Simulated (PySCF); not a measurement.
Species: C5H10OSi.
Numbering: `[SiH3:1][O:2][CH2:3][C@:4]12[CH2:5][C@H:6]1[CH2:7]2` (hydrogens: H8, H9, H10 on Si1; H11, H12 on C3; H13, H14 on C5; H15 on C6; H16, H17 on C7)

Level: wB97X-D/def2-SVPD in PySCF, non-relativistic, on one gas-phase PBE0-D3(BJ)/def2-SVP geometry that isn't relaxed in the solvent. The solvent is an IEF-PCM continuum (Bondi radii, 1.10 Å for H, scaled by 1.2), and excitations are vertical TDDFT with non-equilibrium linear response and a frozen core. Only the electrostatic response of the medium enters.

Gas-phase singlets (H = HOMO, L = LUMO):

| state | E (eV) | λ (nm) | f | leading configurations |
| --- | --- | --- | --- | --- |
| S1 | 7.176 | 173 | 0.001 | H-1→L 85% |
| S2 | 7.359 | 168 | 0.014 | H→L+2 55%, H→L 24% |
| S3 | 7.657 | 162 | 0.173 | H→L 51%, H→L+2 20% |
| S4 | 7.988 | 155 | 0.009 | H-2→L 67%, H-4→L 23% |
| S5 | 8.056 | 154 | 0.085 | H→L+3 41%, H→L+5 26% |

Q: Give the list for tetrahydrofuran (ε = 7.426), n² = 1.97.

A: 
```csv
state,E (eV),λ (nm),f,leading configurations,change by rank (eV)
S1,7.202,172,0.002,"H-1→L 83%, H-3→L 10%",+0.026
S2,7.426,167,0.079,"H→L 46%, H→L+2 36%",+0.067
S3,7.614,163,0.160,"H→L+2 45%, H→L 28%",-0.043
S4,8.013,155,0.004,"H-2→L 56%, H-4→L 27%",+0.025
S5,8.036,154,0.113,"H→L+3 33%, H→L+5 25%",-0.020
```

Q: How do the frontier levels move from gas to tetrahydrofuran?

A: 
```
orbital  gas (eV)  solvent (eV)  change (eV)                    Löwdin shares, gas                Löwdin shares, solvent
 LUMO+2      2.63          2.78        +0.15   C6 20 %, H15 15 %, Si1 12 %, C7 7 %    C6 21 %, H15 12 %, C7 10 %, C5 9 %
 LUMO+1      2.27          2.34        +0.07  Si1 51 %, H9 10 %, H10 10 %, H8 10 %  Si1 55 %, H9 10 %, H8 10 %, H10 10 %
   LUMO      1.93          1.98        +0.05  Si1 34 %, H10 10 %, H8 10 %, C3 10 %  Si1 35 %, O2 11 %, H8 10 %, H10 10 %
   HOMO     -9.07         -9.00        +0.07    C6 29 %, C4 28 %, C7 10 %, C5 10 %    C6 29 %, C4 28 %, C7 10 %, C5 10 %
 HOMO-1     -9.97         -9.95        +0.02    O2 44 %, C3 12 %, Si1 9 %, H12 6 %    O2 41 %, C3 13 %, Si1 8 %, H12 6 %
 HOMO-2    -10.62        -10.60        +0.02     O2 33 %, C3 13 %, C4 12 %, C6 8 %    O2 28 %, C3 13 %, C4 13 %, C7 10 %
 HOMO-3    -10.73        -10.68        +0.05    C5 21 %, C7 17 %, C4 16 %, C6 15 %    C5 20 %, C7 15 %, C4 15 %, C6 14 %
```

The HOMO–LUMO gap goes from 11.01 to 10.98 eV.

Hardware: one thread of an Arm Neoverse N1, no GPU, shared host. Cost: 82 s wall, 1.1 GiB resident at most. This is the whole response run at wB97X-D/def2-SVPD in tetrahydrofuran, SCF included.

Shape of the structure used: `[SiH3:1][O:2][CH2:3][C@:4]12[CH2:5][C@H:6]1[CH2:7]2`: Si1–O2–C3–C4 178°, O2–C3–C4–C5 -94°.
